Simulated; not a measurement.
All-electron atom: the magnesium ion Mg3+ in [He] 2s2 2p5.

Calculated with a radial shooting solver on a logarithmic mesh with Libxc functionals: scalar-relativistic Kohn-Sham, r2SCAN, spin-polarised, spherical densities, finite nucleus; open shells are filled with parallel spins first; meta-GGA in the generalised Kohn-Sham scheme; Fermi nuclear charge, rms radius 3.057 fm.

Energy parts (eV):
part                      energy
total                  -5348.417
kinetic                 5356.761
electron-nucleus      -12386.089
Hartree                 2092.092
exchange-correlation    -411.181

Orbitals (lengths in bohr, moments of r in powers of bohr; r(max) is where P^2 peaks):
orbital  occ.  eigenvalue (eV)  <1/r>   r(max)     <r>
1s up       1        -1327.173  11.63  0.08511  0.1306
1s down     1        -1325.482  11.64  0.08506  0.1304
2s up       1        -133.5369  2.192   0.5355  0.6671
2s down     1        -130.2453  2.170   0.5383  0.6725
2p up       3         -99.1694  2.070   0.4637  0.6363
2p down     2         -95.4264  2.047   0.4682  0.6455

The highest occupied level is 2p down at -95.426 eV. For comparison, the ionisation energy in NIST's Atomic Spectra Database is 109.27 eV (semi-empirical). In exact Kohn-Sham theory the highest level is minus the ionisation energy, but local and semilocal functionals leave it too shallow, through self-interaction and a potential that decays too fast; potentials with the right tail come closer. The spin density at the nucleus is -0.0413 e/bohr^3 (1s -0.9425, 2s 0.9012). Spin moment in Bohr magnetons: 1. The density falls to 0.001 e/bohr^3 at r = 2.02 bohr. Summed over all electrons, <r^2> = 3.688 bohr^2, which gives a Langevin (diamagnetic) susceptibility term of -2.92 x 10^-6 cm^3/mol.

Run on one thread of a shared host, so times are rough (Intel(R) Xeon(R) Platinum 8488C): 0.11 s of CPU time, 0.12 s wall, 17 iterations on 2189 mesh points.
